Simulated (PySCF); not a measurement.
Hs⁸⁵⁺: ionisation energy

Hs⁸⁵⁺ [Ar] 3d5 (6S) → Hs⁸⁶⁺ [Ar] 3d4 (5D), as a difference of total energies. All numbers are calculated (PySCF 2.14, no relativity, point nucleus, in an uncontracted even-tempered set (16 s from 32 bohr⁻², ratio 2.5; 10 p from 42 bohr⁻², ratio 2.5; 7 d from 42 bohr⁻², ratio 2.5; 4 f from 160 bohr⁻², ratio 2.7; 3 g from 230 bohr⁻², ratio 2.7)). Correlated levels: outer shells: [Ne] frozen; virtual orbitals above 40 to 60 times the deepest correlated orbital energy dropped. The calculations carry no spin-orbit coupling.

```tsv
method	ionisation energy (eV)
UHF	12298.2
LDA	12289.7
PBE	12289.5
PBE0	12292.2
r2SCAN	12293.4
PW91	12290.1
revPBE	12289.5
MP2 (outer shells)	12297.3
SCS-MP2 (outer shells)	12296.6
```

Spin-orbit coupling is strong in these open shells (close to jj coupling). The scalar numbers leave it out and a first-order estimate fails, so it can dominate the gap to the real levels.

All relativistic terms are absent from these numbers, so their closeness to the reference says little about the methods.

For comparison: 12250 ± 220 eV (theoretical estimate listed by NIST; NIST Atomic Spectra Database, ionization energies).
